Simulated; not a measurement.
All-electron atom: Gd3+ in [Xe] 4f(5/2: 6, 7/2: 0) 6s1 (not the ground configuration).

All-electron calculation, Dirac Kohn-Sham, PBE, spin-unpolarised, spherical densities, finite nucleus; Fermi nuclear charge, rms radius 5.1569 fm. Program: a radial shooting solver on a logarithmic mesh with Libxc functionals.

Energy parts (eV):
| part | energy |
|---|---|
| total | -306872.75 |
| kinetic | 334607.50 |
| electron-nucleus | -751661.75 |
| Hartree | 116944.65 |
| exchange-correlation | -6763.15 |

Orbitals (lengths in bohr, moments of r in powers of bohr; r(max) is where P^2 peaks; r(90%) holds 90 % of the orbital's charge):
orbital	occ.	eigenvalue (eV)	r(max)	<r^2>	<r^4>	r(90%)	small-component weight
1s1/2	2	-50077.98	0.01392	0.0006550	1.141e-06	0.0396	5.68e-02
2s1/2	2	-8295.119	0.07917	0.01022	0.0001809	0.144	1.26e-02
2p1/2	2	-7878.808	0.05982	0.007418	0.0001119	0.128	1.26e-02
2p3/2	4	-7183.038	0.06564	0.008652	0.0001470	0.137	1.17e-02
3s1/2	2	-1868.153	0.2245	0.06816	0.007030	0.358	3.97e-03
3p1/2	2	-1687.638	0.2117	0.06350	0.006392	0.351	3.92e-03
3p3/2	4	-1544.936	0.2240	0.07057	0.007837	0.369	3.66e-03
3d3/2	4	-1233.045	0.1781	0.05635	0.005677	0.342	3.54e-03
3d5/2	6	-1201.964	0.1815	0.05832	0.006046	0.347	3.46e-03
4s1/2	2	-405.5594	0.5157	0.3440	0.1719	0.793	1.27e-03
4p1/2	2	-335.1901	0.5199	0.3615	0.1951	0.820	1.19e-03
4p3/2	4	-303.2662	0.5459	0.3995	0.2383	0.862	1.10e-03
4d3/2	4	-187.2049	0.5532	0.4556	0.3358	0.941	9.40e-04
4d5/2	6	-181.4028	0.5616	0.4703	0.3579	0.956	9.16e-04
4f5/2	6	-44.2058	0.5577	0.8101	1.548	1.34	5.73e-04
4f7/2	0	-43.3876	0.5622	0.8281	1.622	1.36	5.64e-04
5s1/2	2	-81.5177	1.181	1.887	5.169	1.86	2.89e-04
5p1/2	2	-61.2469	1.275	2.300	7.902	2.07	2.39e-04
5p3/2	4	-56.3456	1.344	2.559	9.779	2.18	2.17e-04
6s1/2	1	-24.8926	2.784	10.04	141.5	4.25	6.45e-05

The highest occupied level is 6s1/2 at -24.893 eV. The configuration is held as typed, so some empty levels lie below it. The electron density at the nucleus is 6.286e+05 e/bohr^3. Summed over all electrons, <r^2> = 42.36 bohr^2, which gives a Langevin (diamagnetic) susceptibility term of -33.5 x 10^-6 cm^3/mol.

Run time: the run behind this took 0.19 s of wall time on one thread (processor not recorded).
